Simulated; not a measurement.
Total energies of Nb(NMe)Cl3 (CH₃Cl₃NNb) from the program at PBE-D4/def2-TZVPD, gas phase (1 Eh = 27.2114 eV = 2625.5 kJ/mol). The reference geometry is relaxed at PBE-D4/def2-SVP.

```csv
state,geometry,energy (Eh)
charge 0 singlet,reference,-1531.93458
charge -1 doublet,reference,-1531.96838
charge -1 doublet,relaxed at PBE-D4/def2-SVPD,-1531.98239
free Nb atom (sextet),–,-56.83927
free N atom (quartet),–,-54.53224
free C atom (triplet),–,-37.79605
free H atom (doublet),–,-0.49962
free Cl atom (doublet),–,-459.95933
```

In the def2 sets Nb takes a core potential; there is no spin–orbit coupling.

Work out the vertical electron affinity, to the doublet.

E(charge 0 singlet) − E(charge -1 doublet) = -1531.93458 − (-1531.96838) = 0.03380 Eh = 0.92 eV.

How much does the charge -1 doublet relax, and what is the adiabatic electron affinity?

Relaxation: -1531.96838 − (-1531.98239) = 0.01401 Eh = 0.38 eV. Adiabatic electron affinity: 0.04781 Eh = 1.30 eV, without zero-point energy. 

What is the binding energy per atom against free atoms?

Atoms: 1 × (-56.83927) + 1 × (-54.53224) + 1 × (-37.79605) + 3 × (-0.49962) + 3 × (-459.95933) = -1530.54441 Eh. Binding: -1530.54441 − (-1531.93458) = 1.39017 Eh = 37.83 eV, or 4.20 eV for each of 9 atoms (no zero-point energy, no counterpoise term).

The restricted singlet is unstable towards broken spin symmetry in Hartree–Fock (as tested in another run); at PBE-D4/def2-TZVPD this wasn't settled. At PBE-D4/def2-TZVPD the highest occupied level of the charge -1 doublet lies above zero (up to 1.68 eV). By energy differences its removal costs 0.92 eV (vertical, to the charge 0 singlet, at PBE-D4/def2-TZVPD); a positive level beside a positive removal energy at the same level points to self-interaction error. At PBE-D4/def2-TZVPD the highest occupied level of the relaxed charge -1 doublet lies above zero (up to 0.73 eV). By energy differences its removal costs 1.30 eV (each at its own geometry, to the charge 0 singlet, at PBE-D4/def2-TZVPD); the vertical value is larger still, so the positive level points to self-interaction error.

Timing: 3 timed runs behind this (PBE-D4/def2-TZVPD single point; inputs of 9 atoms) needed 4.8 to 20 s of wall time each, on 4 threads of Arm Neoverse V1. Launch command: `dft run in.yaml --threads 4 --pin off --events-out ev --progress --plain --max-ram 4787MiB`. The hosts were shared with other jobs. The program was a development build.
